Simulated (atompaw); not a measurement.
## Plane-wave convergence, PAW (atompaw) potential for Pa

* Element: protactinium (Pa)
* Generator: atompaw 4.2.0.5
* Type: PAW
* Functional: PBEsol
* Relativity: scalar-relativistic
* Frozen core: [Xe] 4f14 5d10
* Valence charge: 13
* Reference configuration: 5f2 6s2 6p6 6d2 7s1 7p0
* Partial waves: 6s (bound): rc 1.95 bohr; 7s (bound): rc 0.85 bohr; 6p (bound): rc 3.00 bohr; 7p (bound, empty): rc 3.00 bohr; 6d (bound): rc 3.00 bohr; 6d channel at 2.25 Ry: rc 3.00 bohr; 5f (bound): rc 3.00 bohr; 5f channel at 1.9 Ry: rc 2.15 bohr
* Local potential: bessel scheme, radius 2.85 bohr
* Core correction: smooth core density matched at 2.05 bohr
* Augmentation charge: sinc compensation charge, radius 2.85 bohr; PAW radius 3.00 bohr; waves and projectors: custom rrkj gramschmidtortho

The pseudo-atom Hamiltonian at the reference potential is diagonalised in spherical Bessel functions j_l(qr) that vanish at 20 bohr, with q² up to the cutoff. All-electron valence levels (Ry): 6s -3.2993, 7s -0.2846, 6p -1.5911, 7p -0.0744, 6d -0.1421, 5f -0.1177.

**Question.** How do the lowest levels (Ry) of each channel move with the cutoff, and are there ghosts?

**Answer.**

| cutoff (Ry) | s #1 | s #2 | s #3 | p #1 | p #2 | p #3 | d #1 | d #2 | f #1 | f #2 | Σ f·Δε (mRy) |
| --- | --- | --- | --- | --- | --- | --- | --- | --- | --- | --- | --- |
| 8 | -3.2848 | -0.2749 | 0.0016 | -1.5896 | -0.0636 | 0.0545 | -0.1398 | 0.0482 | -0.0452 | 0.0917 | 197.5 |
| 12 | -3.2980 | -0.2751 | 0.0015 | -1.5909 | -0.0722 | 0.0505 | -0.1420 | 0.0479 | -0.1130 | 0.0913 | 23.4 |
| 18 | -3.2992 | -0.2755 | 0.0015 | -1.5911 | -0.0742 | 0.0496 | -0.1421 | 0.0479 | -0.1175 | 0.0912 | 10.0 |
| 21 | -3.2992 | -0.2760 | 0.0015 | -1.5911 | -0.0742 | 0.0496 | -0.1421 | 0.0479 | -0.1176 | 0.0912 | 9.2 |
| 30 | -3.2992 | -0.2782 | 0.0013 | -1.5912 | -0.0743 | 0.0496 | -0.1421 | 0.0479 | -0.1177 | 0.0912 | 6.6 |
| 40 | -3.2993 | -0.2789 | 0.0013 | -1.5912 | -0.0743 | 0.0495 | -0.1421 | 0.0479 | -0.1177 | 0.0911 | 5.8 |
| 50 | -3.2993 | -0.2794 | 0.0012 | -1.5912 | -0.0743 | 0.0495 | -0.1421 | 0.0479 | -0.1177 | 0.0911 | 5.3 |
| 60 | -3.2993 | -0.2805 | 0.0011 | -1.5912 | -0.0743 | 0.0495 | -0.1421 | 0.0479 | -0.1177 | 0.0911 | 4.2 |
| 70 | -3.2993 | -0.2820 | 0.0008 | -1.5912 | -0.0743 | 0.0495 | -0.1421 | 0.0479 | -0.1177 | 0.0911 | 2.6 |
| 90 | -3.2993 | -0.2841 | 0.0000 | -1.5912 | -0.0743 | 0.0495 | -0.1421 | 0.0479 | -0.1177 | 0.0911 | 0.5 |
| 110 | -3.2993 | -0.2845 | -0.0003 | -1.5912 | -0.0743 | 0.0495 | -0.1421 | 0.0479 | -0.1177 | 0.0911 | 0.1 |
| 400 | -3.2993 | -0.2846 | -0.0004 | -1.5912 | -0.0743 | 0.0495 | -0.1421 | 0.0479 | -0.1177 | 0.0911 | 0.0 |

Result: no extra level below or beside the all-electron valence levels (s, p, d, f tested); 10 mRy is reached at 18 Ry and 1 mRy at 90 Ry.

Time and hardware: the atompaw run behind this took 13 s of wall time on one thread (processor not recorded).
